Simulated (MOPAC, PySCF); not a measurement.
[Mo(CO)5(CNH)], neutral singlet in the gas phase. 

Cartesian coordinates (Å):
```xyz
14

Mo    -0.0543     0.0130    -0.0130
O      3.0055    -0.6117     0.7174
C      1.8980    -0.3846     0.4534
O      0.6859     3.0860    -0.5986
C      0.4206     1.9769    -0.3856
O     -0.6666     0.7377     3.0585
C     -0.4431     0.4765     1.9506
O      0.5237    -0.7044    -3.0929
C      0.3149    -0.4464    -1.9813
O     -0.8288    -3.0533     0.5645
C     -0.5489    -1.9472     0.3550
N     -3.1870     0.6547    -0.7593
C     -2.0547     0.4212    -0.4904
H     -4.1492     0.8556    -0.9880
```
Charge 0, spin multiplicity 1.

All levels are single points at this geometry (BP86-D3(BJ)/def2-SVP); Pople sets use spherical d functions. Orbital energies aren't observables, and empty levels follow the basis.

PM7 in MOPAC gives dipole (D) = 4.45.

Problem. Estimate the dipole (D) from each of these levels: B3LYP-D3(BJ)/def2-TZVP in PySCF; TPSSh-D3(BJ)/def2-TZVP in PySCF; B3LYP/6-311+G** (LANL2DZ on Mo) in PySCF; B3LYP/6-31G* (LANL2DZ on Mo) in PySCF; B3LYP/LANL2DZ in PySCF; PBE/6-31G* (LANL2DZ on Mo) in PySCF; HF/6-31G* (LANL2DZ on Mo) in PySCF; AM1 in MOPAC.

Solution. 
```
level                                     dipole (D)
----------------------------------------  ----------
B3LYP-D3(BJ)/def2-TZVP in PySCF                 4.67
TPSSh-D3(BJ)/def2-TZVP in PySCF                 4.63
B3LYP/6-311+G** (LANL2DZ on Mo) in PySCF        4.66
B3LYP/6-31G* (LANL2DZ on Mo) in PySCF           4.65
B3LYP/LANL2DZ in PySCF                          4.99
PBE/6-31G* (LANL2DZ on Mo) in PySCF             4.52
HF/6-31G* (LANL2DZ on Mo) in PySCF              4.93
AM1 in MOPAC                                    4.66
```
